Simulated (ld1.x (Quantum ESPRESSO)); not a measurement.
**Which change was made? (Ac, TM)**

- Element: Ac
- Generator: ld1.x (Quantum ESPRESSO) 7.5
- Type: norm-conserving Troullier–Martins (Kleinman–Bylander form)
- Functional: PBE
- Relativity: fully relativistic
- Frozen core: [Xe] 4f14 5d10 6s2
- Valence charge: 9
- Reference configuration: 6p6 6d2 7s1 7p0
- Partial waves: 7s (bound): rc 2.75 bohr; 6p (bound): rc 2.65 bohr; 6d (bound): rc 4.15 bohr; 5f channel at 0.1 Ry: rc 3.30 bohr
- Local potential: all-electron potential smoothed inside 3.55 bohr (lloc = -1)
- Core correction: Bessel-smoothed model core inside 2.00 bohr

Open shells are filled in proportion to 2j + 1 (rel_dist='average').

Cutoffs, loose and tight: the cutoffs (Ry, on a coarse ladder) from which the occupation-weighted sum of valence levels, in a spherical-Bessel basis at the reference potential, stays within 10 and 1 mRy of its value at 400 Ry. They do not see the model core or the augmentation charge, which bear on the density cutoff. Test errors are all-electron minus pseudo excitation energies from the reference, over the configurations 6p6 6d1 7s2 7p0; 6p6 6d1 7s1 7p0; 6p6 6d1 7s0 7p0; 6p6 6d0 7s2 7p1; 6p6 6d2 7s0 7p0; 6p6 6d1 7s0 7p1; 6p6 6d1 7s0 7p2; variants that change the core or the reference have their own tests. The largest error is taken over the tests solved by every variant that gives reliable tests at all, those not shown here included: 6p6 6d1 7s0 7p0; 6p6 6d1 7s0 7p1; 6p6 6d1 7s0 7p2; 6p6 6d2 7s0 7p0.

The base gives: outcome: generated; cutoff, loose: 18 Ry; cutoff, tight: 30 Ry; bound ghosts: s; largest test error (meV): -9.7.

Problem. After one change the result is: outcome: generated; cutoff, loose: 21 Ry; cutoff, tight: 35 Ry; bound ghosts: s; largest test error (meV): -11. Which change was it?
A. wave 7s (bound): rc 2.75 bohr becomes 7s (bound): rc 2.36 bohr
B. wave 7s (bound): rc 2.75 bohr becomes 7s (bound): rc 2.02 bohr
C. wave 7s (bound): rc 2.75 bohr becomes 7s (bound): rc 3.30 bohr
D. wave 7s (bound): rc 2.75 bohr becomes 7s (bound): rc 2.60 bohr

Solution. D. The others give: wave 7s (bound): rc 2.75 bohr becomes 7s (bound): rc 2.02 bohr → outcome: failed: run_pseudo: Errors in PS-KS equation | wave 7s (bound): rc 2.75 bohr becomes 7s (bound): rc 3.30 bohr → outcome: generated; cutoff, loose: 15 Ry; cutoff, tight: 30 Ry; bound ghosts: s; largest test error (meV): -12 | wave 7s (bound): rc 2.75 bohr becomes 7s (bound): rc 2.36 bohr → outcome: generated; cutoff, loose: 40 Ry; cutoff, tight: 70 Ry; bound ghosts: s; largest test error (meV): -24.

Run times: 5 timed runs behind this (1 unconverged or failed) lasted 0.98 to 3.1 s of wall time each (median 2.4 s), on one thread (processor not recorded).
